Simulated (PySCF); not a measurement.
Molecule: cis-1,3-dimethylcyclohexane (C[C@H]1CCC[C@@H](C)C1, C$_{8}$H$_{16}$).

Mapped SMILES: `[CH3:1][C@@H:2]1[CH2:3][CH2:4][CH2:5][C@H:6]([CH3:7])[CH2:8]1`. Each H is labelled by its parent atom. Ha(C3), Ha(C4), Ha(C5), Ha(C8) are cis to C1 on the ring; Hb(C3), Hb(C4), Hb(C5), Hb(C8) are trans to C1 on the ring.

Geometry PBE0-D3(BJ)/def2-SVP throughout; GIAO in PySCF 2.14, gas phase, one conformer, non-relativistic; equivalent atoms averaged; basis pcSseg-1.

(1) How do the absolute shieldings σ depend on the functional? (a selection of nuclei; ppm; last column core-seconds on shared hosts with different chips, so compare them loosely; the GGAs took longer than the global hybrids here, which isn't the general rule, and the cause wasn't traced)

(2) Which nucleus among those listed moves most, in ppm?

Answers

(1) 
```csv
functional,kind,C8,C3/C5,C4,C1/C7,Hb(C8),Hb(C4),H(C2)/H(C6),H(C1)/H(C7),Ha(C3)/Ha(C5),core-s
BLYP,GGA,125.5,134.8,143.1,149.3,29.80,30.03,30.17,30.42,30.66,55
BP86,GGA,131.6,140.9,149.1,154.3,29.71,29.95,30.07,30.33,30.57,61
OPBE,GGA,141.6,149.5,156.3,161.0,29.77,29.93,30.02,30.34,30.53,58
KT3,GGA,136.8,144.8,151.7,157.5,29.82,29.98,30.10,30.41,30.61,60
B97-D,GGA,132.1,140.7,148.3,153.8,29.87,30.08,30.20,30.46,30.69,73
B3LYP,global hybrid,131.6,140.7,148.9,153.8,29.92,30.13,30.29,30.46,30.73,43
PBE0,global hybrid,138.8,147.7,155.7,159.7,29.84,30.04,30.19,30.36,30.64,44
WP04,global hybrid,128.0,135.6,142.3,147.4,30.26,30.42,30.50,30.68,30.86,42
LC-wPBE,range-separated hybrid,146.2,154.8,162.7,165.1,30.01,30.21,30.35,30.43,30.73,65
```

(2) C8 (sp3 CH2 in a ring): from 125.5 ppm with BLYP to 146.2 ppm with LC-wPBE. The smallest spread is 0.34 ppm, at Ha(C3)/Ha(C5). Proton shifts span only some 12 ppm, so a few tenths of a ppm matter as much there as several ppm in carbon.
